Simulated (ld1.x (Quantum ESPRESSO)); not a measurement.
## Logarithmic derivatives: zirconium, PAW

ld1.x (Quantum ESPRESSO) 7.5 input, shortened:

```
&input
   title='Zr', zed=40., rel=1, dft='PBE', iswitch=3,
   config='[Kr] 4d2 5s2 5p0'
 /
 &inputp
   pseudotype=3, lpaw=.true., tm=.true., lloc=-1, rcloc=2.00,
   nlcc=.true.,
   which_augfun='PSQ', rmatch_augfun_nc=.true.
 /
6
4S  1  0   2.00   0.00  2.05  2.40  0.0
5S  2  0   2.00   0.00  2.05  2.40  0.0
4P  2  1   6.00   0.00  2.30  2.70  0.0
5P  3  1   0.00   0.00  2.30  2.70  0.0
4D  3  2   2.00   0.00  1.75  2.45  0.0
4D  3  2   0.00   0.50  1.75  2.45  0.0
 &test
   configts(1)='4s2 4p6 4d2 5s2 5p0'
 /
```

The phase is arctan(r·u′/u) with u = r·R(r), unwrapped; energies in Ry, scanned from -6 to 5 Ry. A pole is an energy at which the radial function vanishes at the test radius. The pseudo phase is shifted by a multiple of π to meet the all-electron one at the reference energy, and phase errors are pseudo minus all-electron; the curves can meet again beyond the range given. Levels narrower than the energy grid can be missing from the lists of poles.

```tsv
channel	radius (bohr)	reference energy (Ry)	poles, all-electron	poles, pseudo	unbroken range about the reference energy with phases within 0.05 rad	phase error 1 Ry above the reference energy (rad)
s	2.94	-0.33	-3.98, 1.92	-3.98, 1.96	below 4.1	+0.002
p	2.94	-0.11	-2.31, 2.97	-2.31, -1.23, 2.08	-0.9 to 0.3	-0.223
d	2.94	-0.26	0.18, 4.92	0.18, 4.96	the whole range	-0.000
```

The ghost test of this file was not conclusive. Its overlap operator is not positive definite in a basis up to 400 Ry (lowest eigenvalue p -1.18), so the file is unfit for use: the generalised eigenproblem breaks down once the basis is large enough, and its test numbers describe a broken file.

Phases in the p channel:

```tsv
E (Ry)	all-electron	pseudo
-6.00	1.423	4.568
-5.74	1.419	4.565
-5.48	1.415	4.561
-5.22	1.410	4.557
-4.96	1.405	4.552
-4.70	1.399	4.547
-4.44	1.393	4.542
-4.18	1.385	4.535
-3.92	1.376	4.527
-3.66	1.365	4.518
-3.40	1.351	4.506
-3.14	1.331	4.489
-2.88	1.296	4.458
-2.62	1.179	4.356
-2.36	-1.455	1.689
-2.10	-1.722	1.442
-1.84	-1.776	1.403
-1.58	-1.812	1.398
-1.32	-1.846	1.563
-1.06	-1.884	-2.001
-0.80	-1.931	-1.970
-0.54	-1.996	-2.012
-0.28	-2.093	-2.097
-0.02	-2.254	-2.255
0.24	-2.551	-2.590
0.50	-3.103	-3.289
0.76	-3.747	-3.995
1.02	-4.143	-4.338
1.28	-4.350	-4.504
1.54	-4.469	-4.599
1.80	-4.545	-4.663
2.06	-4.599	-4.709
2.32	-4.640	-4.747
2.58	-4.673	-4.779
2.84	-4.700	-4.808
3.10	-4.725	-4.836
3.36	-4.747	-4.865
3.62	-4.769	-4.896
3.88	-4.790	-4.931
4.14	-4.813	-4.972
4.40	-4.839	-5.022
4.66	-4.868	-5.088
4.92	-4.904	-5.178
```

Timing: the calculation behind this took 1.5 s of wall time on one thread (processor not recorded).
